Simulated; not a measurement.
The numbers below are computed, except where a source is named.
Ionisation ladder of caesium, from Cs to Cs21+. Each ion is in the ground configuration listed by NIST, and IE = E(next ion) - E(this ion). Level of theory: Dirac Kohn-Sham, PBE, spin-unpolarised, spherical densities, finite nucleus; open shells fill j = l - 1/2 first; Fermi nuclear charge, rms radius 4.8041 fm (a radial shooting solver on a logarithmic mesh with Libxc functionals).

| species | configuration | IE, Delta-SCF (eV) | <r> HOMO (bohr) | IE, NIST (eV) | kind | error (eV) |
|---|---|---|---|---|---|---|
| Cs | [Xe] 6s1 | 3.863 | 5.69 | 3.894 | exp. | -0.031 |
| Cs+ | [Xe] | 23.089 | 2.10 | 23.157 | exp. | -0.068 |
| Cs2+ | [Kr] 4d10 5s2 5p5 | 33.426 | 2.01 | 33.195 | semi-emp. | +0.231 |
| Cs3+ | [Kr] 4d10 5s2 5p4 | 44.381 | 1.94 | 43 | theory | +1.381 |
| Cs4+ | [Kr] 4d10 5s2 5p3 | 55.861 | 1.88 | 56 | theory | -0.139 |
| Cs5+ | [Kr] 4d10 5s2 5p2 | 70.330 | 1.76 | 69 | theory | +1.230 |
| Cs6+ | [Kr] 4d10 5s2 5p1 | 83.056 | 1.72 | 83 | theory | +0.156 |
| Cs7+ | [Kr] 4d10 5s2 | 111.81 | 1.55 | 110 | semi-emp. | +1.7 |
| Cs8+ | [Kr] 4d10 5s1 | 126.41 | 1.51 | 125.6 | semi-emp. | +0.8 |
| Cs9+ | [Kr] 4d10 | 209.72 | 0.816 | 213 | exp. | -3.6 |
| Cs10+ | [Kr] 4d9 | 236.20 | 0.800 | 233 | theory | +3.2 |
| Cs11+ | [Kr] 4d8 | 263.45 | 0.786 | 261 | theory | +2.4 |
| Cs12+ | [Kr] 4d7 | 291.44 | 0.772 | 289 | theory | +2.4 |
| Cs13+ | [Kr] 4d6 | 320.15 | 0.759 | 316 | theory | +4.2 |
| Cs14+ | [Kr] 4d5 | 349.56 | 0.747 | 352 | theory | -2.4 |
| Cs15+ | [Kr] 4d4 | 382.82 | 0.729 | 382 | theory | +0.8 |
| Cs16+ | [Kr] 4d3 | 413.80 | 0.718 | 413 | theory | +0.8 |
| Cs17+ | [Kr] 4d2 | 445.42 | 0.707 | 445 | theory | +0.4 |
| Cs18+ | [Kr] 4d1 | 477.67 | 0.697 | 476 | theory | +1.7 |
| Cs19+ | [Kr] | 598.64 | 0.671 | 597 | theory | +1.6 |
| Cs20+ | [Ar] 3d10 4s2 4p5 | 632.56 | 0.664 | 629 | theory | +3.6 |
| Cs21+ | [Ar] 3d10 4s2 4p4 | 666.85 | 0.658 | 666 | theory | +0.8 |

Reference values: NIST Atomic Spectra Database (exp. = measured, semi-emp. = semi-empirical, theory = theoretical value adopted there). Errors are taken from the NIST values before rounding. The ionisation energy per charge of the ion left behind rises most, in proportion, at Cs+ ([Xe]), from 3.863 to 11.545 eV. Against the entries that are not theoretical the mean signed error is 0.0 % and the largest -1.7 %. Spin polarisation and multiplet splitting are left out, so open shells lie too high by an amount that depends on their filling.

Beside tabulated values, note that spin-unpolarised runs miss the spin-polarisation part of the exchange energy of open shells.

Run times: 23 timed runs behind this took 0.09 to 0.15 s of wall time each (median 0.12 s), on one thread (processor not recorded).
